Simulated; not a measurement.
Program: an electronic-structure code. Geometries: PBE0-D4/def2-TZVP. ΔE: electronic, gas phase. CBS: MP2 limit from def2 TZ/QZ plus the TZ coupled-cluster correction, frozen cores. This one scheme is used for every species. Functionals use def2-TZVPP. B3LYP here is the variant with VWN-RPA as its local correlation; programs differ in this. Each species was taken in one conformer, which may not be the lowest.

Consider the formal exchange of groups at the Si–C bond: `B[SiH2]C[SiH3]` + `N[SiH2]F` → `B[SiH2][SiH](N)F` + `C[SiH3]`.

```tsv
level	ΔE (kJ/mol)
PBE0-D4	-12.7
B3LYP-D4	-7.7
HF/def2-TZVPP	12.6
MP2/def2-QZVPP	7.7
```

(1) What does CCSD(T)/CBS give? (Estimate.)

Largest T1 diagnostic among the species: 0.014.

## Answers

(1) The calculation gave: +0.8 kJ/mol. The listed levels differ from it by -13.5, -8.5, 11.8, 6.9 kJ/mol.

From PBE to PBE0 (25 % exact exchange), in def2-TZVPP and without D4, ΔE moves by +7.9 kJ/mol. In def2-TZVPP, CCSD(T) changes the Hartree–Fock value by −11.2 kJ/mol (the triples alone add −2.2 kJ/mol) and MP2 changes it by −4.8 kJ/mol.

CCSD(T)/CBS has its own doubt, a few kJ/mol and more with outer-core shells, so smaller differences from it don't rank the levels.

Wall-clock times of runs on species here (7 to 13 atoms): PBE0-D4/def2-TZVPP single point (4 runs), 0.7 to 5.5 s each; CCSD(T)/def2-TZVPP single point (4 runs), 3.9 s to 3.7 min each. They ran on 2 to 4 threads of various Arm Neoverse and Intel Xeon processors (where recorded). Some hosts were shared, so the times are rough. The program was a development build.
